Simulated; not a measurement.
## Ligand exchange: CH4 + AlI3 → HI + Al(CH3)I2

Species: CH4 (methane) `C`, singlet; AlI3 (aluminum iodide) `[I][Al]([I])[I]`, singlet; HI (hydrogen iodide), singlet; Al(CH3)I2, singlet. The partners trade CH3 for I: H–CH3 and Al–I bonds give way to H–I and Al–CH3.

Shapes, held fixed at every level: PBE0-D4/def2-TZVP. Programs: an electronic-structure code. Electronic energies: no zero-point or thermal term.

Task: Estimate ΔE of this reaction.

Result: The highest level, CCSD(T)/def2-TZVPP, gives ΔE = +142.6 kJ/mol; the levels span +140.8 to +152.9. The column of differences is taken from that level and isn't an error. No measured value is set beside it here. For atoms past krypton def2 sets carry core potentials with scalar relativity. Outer-core shells of I are correlated, in sets that cover them unevenly. Core time is wall time times threads, on shared x86 and Arm servers, and rough.

```json
{"level": "HF/def2-SVP", "kind": "Hartree–Fock", "ΔE (kJ/mol)": "+152.2", "less CCSD(T)/def2-TZVPP": "+9.6", "core time (sum over the molecules)": "–"}
{"level": "BHLYP-D4/def2-TZVPP", "kind": "global hybrid", "ΔE (kJ/mol)": "+152.9", "less CCSD(T)/def2-TZVPP": "+10.3", "core time (sum over the molecules)": "30 s"}
{"level": "PBE0-D4/def2-TZVPP", "kind": "global hybrid", "ΔE (kJ/mol)": "+147.0", "less CCSD(T)/def2-TZVPP": "+4.4", "core time (sum over the molecules)": "26 s"}
{"level": "r2SCAN0-D4/def2-TZVPP", "kind": "global hybrid", "ΔE (kJ/mol)": "+149.2", "less CCSD(T)/def2-TZVPP": "+6.6", "core time (sum over the molecules)": "42 s"}
{"level": "wB97M-V/def2-TZVPP", "kind": "range-separated hybrid", "ΔE (kJ/mol)": "+140.8", "less CCSD(T)/def2-TZVPP": "-1.8", "core time (sum over the molecules)": "88 s"}
{"level": "wB97X-V/def2-TZVPP", "kind": "range-separated hybrid", "ΔE (kJ/mol)": "+142.0", "less CCSD(T)/def2-TZVPP": "-0.6", "core time (sum over the molecules)": "63 s"}
{"level": "CCSD/def2-SVP", "kind": "coupled cluster or CI", "ΔE (kJ/mol)": "+145.7", "less CCSD(T)/def2-TZVPP": "+3.1", "core time (sum over the molecules)": "–"}
{"level": "CCSD(T)/def2-TZVPP", "kind": "coupled cluster or CI", "ΔE (kJ/mol)": "+142.6", "less CCSD(T)/def2-TZVPP": "0.0", "core time (sum over the molecules)": "8.6 min"}
```

Time and hardware: 31 timed runs behind this (inputs of 2 to 7 atoms) needed 0.2 s to 1.7 min of wall time each (median 2.9 s), on 2 to 4 threads of Arm Neoverse V1 (where recorded). Among them: PBE0-D4/def2-TZVPP single point (4 runs), 0.25 to 3.3 s each; CCSD(T)/def2-SVP single point (4 runs), 0.2 to 4.8 s each; wB97X-V/def2-TZVPP single point (4 runs), 0.75 to 8 s each; CCSD(T)/def2-TZVPP single point (4 runs), 0.55 s to 1.7 min each. This isn't a like-for-like benchmark. Some hosts were shared, and the program was a development build.
